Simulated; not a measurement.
M(CO)Me with several metals: r2SCAN-D4/def2-TZVPD single points on relaxed structures, gas phase. Core potentials for Ag, Au, no spin–orbit coupling. A negative affinity means that the extra electron isn't bound at that geometry and level; within about 0.2 eV of zero the sign isn't settled. Binding counts from free atoms in the multiplicity of their measured ground term, without zero-point energy. Names give formal oxidation states. The structures are stationary points that may keep the symmetry of their start. Remarks come from the PBE and PBE0 runs and from stability tests at other levels; not every state was tested. A HOMO above zero means that the electron is unbound at that level and held by the basis, or that self-interaction error raises the level; the energy of removing that electron tells which. HOMO above LUMO (over both spins in singlets and doublets, within one spin in higher multiplets; at PBE or PBE0), or a gap under 0.15 eV within one spin, warns that the state may not be the lowest or that an electron is smeared out.

```tsv
species	atoms	state	geometry	HOMO (eV)	LUMO (eV)	gap (eV)	vertical EA (eV)	binding per atom (eV)	point group (within 0.1 Å)	remarks
Cu(CO)Me (C2H3CuO)	7	singlet	PBE-D4/def2-SVP	-5.80	-3.09	2.70	0.26	4.08	–	HOMO above zero (-1 doublet)
Ag(CO)Me (C2H3AgO)	7	singlet	PBE-D4/def2-SVP	-5.61	-3.08	2.53	0.23	3.92	C3v	HOMO above zero (-1 doublet)
```

Question: Estimate the rows for Au(CO)Me (C2H3AuO) (singlet, PBE0-D4/def2-SVP geometry).

Answer: 
```tsv
species	atoms	state	geometry	HOMO (eV)	LUMO (eV)	gap (eV)	vertical EA (eV)	binding per atom (eV)	point group (within 0.1 Å)	remarks
Au(CO)Me (C2H3AuO)	7	singlet	PBE0-D4/def2-SVP	-6.63	-2.67	3.96	-0.02	4.11	C3v	HOMO above zero (-1 doublet), gap within one spin near zero at PBE or PBE0 (-1 doublet)
```

The gap (eV) runs from 2.53 (Ag(CO)Me) to 3.96 (Au(CO)Me). The vertical EA (eV) runs from -0.02 (Au(CO)Me) to 0.26 (Cu(CO)Me).

Wall-clock times with 7 atoms in the input, where recorded: PBE0-D4/def2-TZVP single point (3 runs), 1.1 to 2.3 s each; PBE0-D4/def2-SVP relaxation, 14 s; r2SCAN-D4/def2-TZVPD single point (6 runs), 2.6 to 72 s each; PBE-D4/def2-SVP relaxation (2 runs), 4.9 to 38 s each. They ran on 4 threads of various Arm Neoverse and Intel Xeon processors. Launch command: `dft run in.yaml --threads 4 --pin off --events-out ev --progress --plain --max-ram 3916MiB`. This isn't a like-for-like benchmark. The hosts were shared, so the times are rough. The program was a development build.
